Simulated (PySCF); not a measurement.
This PySCF input asks for the NMR shieldings of `[CH2]1C(C(CF)=S)[CH2][GeH2]1`, C5H9FGeS; the geometry comes from GFN2-xTB.

```python
import basis_set_exchange as bse
import numpy as np
from pyscf import gto, dft
from pyscf.prop import nmr

atoms = """
F     0.669959    1.414450    1.011215
C     1.780504    0.769884    0.517111
C     1.450534   -0.399706   -0.358020
S     2.690854   -1.224319   -1.011206
C     0.037083   -0.774421   -0.590979
C    -0.793711    0.391455   -1.198725
Ge   -1.905640    0.507682    0.448571
C    -0.714959   -1.060531    0.739988
H     2.371778    0.443322    1.381038
H     2.361639    1.513196   -0.040874
H     0.033872   -1.648918   -1.245475
H    -1.327045    0.058465   -2.086768
H    -0.187060    1.247920   -1.482291
H    -3.366017    0.158484    0.256271
H    -1.833600    1.708922    1.343964
H    -0.061439   -1.067265    1.608765
H    -1.213749   -2.026591    0.697504
"""
names = dict.fromkeys(["F", "C", "S", "Ge", "H"], "pcSseg-1")
basis = {el: gto.basis.parse(bse.get_basis(n, elements=[el], fmt="nwchem")) for el, n in names.items()}
mol = gto.M(atom=atoms, basis=basis, charge=0, verbose=0)
mf = dft.RKS(mol, xc="PBE0")
mf.grids.level = 2
mf.grids.alignment = dft.numint.BLKSIZE   # the property module wants whole blocks of grid points
mf.conv_tol = 1e-9
mf.kernel()

calc = nmr.RKS(mf)   # GIAO
C = mf.mo_coeff
Co = C[:, mf.mo_occ > 0]
resp = mf.gen_response(singlet=True, hermi=2)
def vind(x):   # induced exchange potential for any number of trial vectors
    d = np.einsum("pi,xij,qj->xpq", C, 2 * x.reshape(-1, C.shape[1], Co.shape[1]), Co, optimize=True)
    return np.einsum("xpq,pi,qj->xij", resp(d - d.transpose(0, 2, 1)), C, Co, optimize=True).ravel()
mo1, _ = nmr.rhf.solve_mo1(calc, with_cphf=vind)
sigma = calc.kernel(mo1)
for i, s in enumerate(sigma):   # ppm
    w = np.linalg.eigvalsh((s + s.T) / 2)
    print("%2d %-2s iso %8.1f  s11 %8.1f  s22 %8.1f  s33 %8.1f" % (i, mol.atom_pure_symbol(i), w.mean(), *w))
```

Problem. Give the expected output.

Solution. 
```
 0 F  iso    386.0  s11    350.4  s22    357.5  s33    450.0
 1 C  iso     90.3  s11     60.2  s22     74.4  s33    136.3
 2 C  iso    -93.6  s11   -263.1  s22   -143.4  s33    125.9
 3 S  iso   -364.4  s11  -1495.4  s22   -264.2  s33    666.3
 4 C  iso    123.3  s11    106.0  s22    122.1  s33    141.7
 5 C  iso    164.5  s11    139.2  s22    161.9  s33    192.4
 6 Ge iso   1455.0  s11   1348.6  s22   1463.4  s33   1553.0
 7 C  iso    164.4  s11    138.9  s22    161.6  s33    192.6
 8 H  iso     25.5  s11     21.2  s22     25.4  s33     29.8
 9 H  iso     25.5  s11     21.1  s22     25.5  s33     29.9
10 H  iso     27.4  s11     24.1  s22     25.6  s33     32.4
11 H  iso     29.4  s11     25.3  s22     27.2  s33     35.6
12 H  iso     29.8  s11     26.3  s22     27.8  s33     35.3
13 H  iso     26.9  s11     20.6  s22     22.0  s33     38.1
14 H  iso     26.8  s11     19.7  s22     23.5  s33     37.0
15 H  iso     29.8  s11     26.3  s22     27.8  s33     35.3
16 H  iso     29.4  s11     25.3  s22     27.2  s33     35.6
```

These numbers come from an equivalent density-fitted implementation of the same equations, which agrees with the script to about 0.01 ppm for H and up to a few tenths of a ppm for heavy atoms, so last digits may differ.

Relativistic effects, spin–orbit coupling among them, are left out; they matter for Ge and for the light atoms bonded to it.

Size and cost of the density-fitted run: 212 basis functions, 54 s wall time on 1 thread of an Arm Neoverse V1, shared host; peak memory 1.1 GiB.
